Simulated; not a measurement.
Reactions of CH5FGeOSi (`F[CH]1[O][GeH]1[SiH3]`).

Gas-phase electronic energies from the program, PBE0-D4/def2-TZVP geometries. CCSD(T)/CBS is the MP2 limit (def2-TZVPP, def2-QZVPP) plus CCSD(T) − MP2 in def2-TZVPP, frozen cores. This one scheme is used for every species. DFT in def2-TZVPP. For Ge outer-core shells are correlated without core-valence functions, which leaves a few kJ/mol of doubt a bond. Scalar relativity is left out up to krypton. One conformer a species, not always the lowest.

| reaction | ωB97X-V (kJ/mol) | PBE-D4 (kJ/mol) | CCSD(T)/CBS(def2) (kJ/mol) |
| --- | --- | --- | --- |
| `F[C@@H]1[O][Ge@H]1[SiH3]` → `FC1[O][GeH2][SiH2]1` | -75 | -53 | -64 |
| `F[C@@H]1[O][Ge@H]1[SiH3]` + H₂ → `[SiH3][GeH]1[CH2][O]1` + H–F | -64 | -55 | -80 |
| `F[C@@H]1[O][Ge@H]1[SiH3]` → `O=[C]([SiH3])[GeH2][F]` | -101 | -75 | -95 |
| `F[C@@H]1[O][Ge@H]1[SiH3]` + `BN(C)[SiH2]C` → `BN([SiH3])[SiH2]C` + `[CH3][Ge@H]1[O][C@@H]1F` | -86 | -66 | -89 |

Largest T1 diagnostic: 0.016, for `F[C@@H]1[O][Ge@H]1[SiH3]`.

Wall-clock times of runs on species here: CCSD(T)/def2-TZVPP single point (9 runs), 0.1 s to 13 min each. They ran on 2 to 4 threads of various AMD EPYC, Arm Neoverse and Intel Xeon processors (where recorded), plus one NVIDIA H100 GPU for one of the runs. Some shared hosts and GPUs; development build.
